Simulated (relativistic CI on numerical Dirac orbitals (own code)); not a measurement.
**Radial parameters of Rf⁵⁰⁺**

These numbers are calculated, not measured: Dirac-Coulomb-Breit CI, orbitals from a KLI potential per configuration, QED by a radiative potential, unscaled Slater integrals (own radial code, finite nucleus).

Slater integrals F^k, G^k are unscaled and averaged over j, outside the closed core [Ar] 3d10 4d10; ζ comes from projecting the Hamiltonian with its Breit term on Σ l·s of the shell.

- 4s²4p⁶4f⁸: F^2(4f,4f) = 409230, F^4(4f,4f) = 268150, F^6(4f,4f) = 196560, ζ(4f) = 62495 cm⁻¹; <r>(4f) = 0.2594, <r^2>(4f) = 0.07651 (bohr units).
- 4s²4p⁶4f⁷5s: F^2(4f,4f) = 411610, F^4(4f,4f) = 269790, F^6(4f,4f) = 197800, ζ(4f) = 63331, G^3(4f,5s) = 56127 cm⁻¹; <r>(4f) = 0.2581, <r^2>(4f) = 0.07574, <r>(5s) = 0.4558, <r^2>(5s) = 0.2323 (bohr units).
- 4s²4p⁵4f⁹: ζ(4p) = 2.7714e+06, F^2(4f,4f) = 408740, F^4(4f,4f) = 267800, F^6(4f,4f) = 196300, F^2(4p,4f) = 369950, G^2(4p,4f) = 293780, G^4(4p,4f) = 215160, ζ(4f) = 61996 cm⁻¹; <r>(4p) = 0.2723, <r^2>(4p) = 0.08452, <r>(4f) = 0.2596, <r^2>(4f) = 0.07667 (bohr units).

Averages of the first 5 configurations, taken without configuration mixing, which lowers the lowest level and can move excited configurations by several eV; other configurations of the list can lie among them:

```json
{"Configuration": "4s²4p⁶4f⁸", "Parity": "even", "States": "3003", "Average energy above the lowest level (eV)": "83.3"}
{"Configuration": "4s²4p⁶4f⁷5s", "Parity": "odd", "States": "6864", "Average energy above the lowest level (eV)": "551.5"}
{"Configuration": "4s²4p⁵4f⁹", "Parity": "even", "States": "12012", "Average energy above the lowest level (eV)": "1098.1"}
{"Configuration": "4s4p⁶4f⁹", "Parity": "odd", "States": "4004", "Average energy above the lowest level (eV)": "1655.2"}
{"Configuration": "4p⁶4f⁹5s", "Parity": "odd", "States": "4004", "Average energy above the lowest level (eV)": "3701.4"}
```

Timing: the run behind this needed 2.2 s of wall time on one thread (processor not recorded).
